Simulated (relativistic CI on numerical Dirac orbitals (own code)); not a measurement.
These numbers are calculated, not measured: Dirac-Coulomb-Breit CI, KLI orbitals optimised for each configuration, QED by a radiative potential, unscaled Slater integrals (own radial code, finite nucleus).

The strongest absorption lines from the ground level of an ion, among the configurations computed and to levels below about 1810 eV (vacuum wavelength in Å, gf): 7.9520 (0.6), 12.052 (4), 12.142 (0.98), 12.531 (1.1), 25.280 (3.9), 26.852 (1.1), 27.356 (1.9), 28.406 (0.56).

(1) Which ion is it?
A. Bh70+
B. Bh68+
C. Bh72+
D. Md64+

Results:

(1) A. Bh70+ has 37 electrons and the ground level 4s2 4p6 4d 2D_3/2; the strongest line goes to 4s2 4p5 4d2 2D°_3/2. The pattern of lines fixes the number of electrons, and along that sequence the line energies rise steadily with the charge (about as its square where n changes within one kind of shell, about linearly where n is kept but much faster in heavy ions where fine structure, which grows about as Z⁴, sets the gap, and irregularly where shells cross), which fixes Z. Configurations outside the model, such as inner-shell arrays, can give stronger lines. At this charge energies of transitions that change n are usually good to better than 1 %, and those within a shell (Δn = 0) to a few per cent.

LS names give the leading component of a level, which can be under half, so a name can repeat, a term be missing and a line seem to break the LS rules.

The calculation behind this took 2.4 s on one thread of Arm Neoverse N1. The host was shared with other jobs.
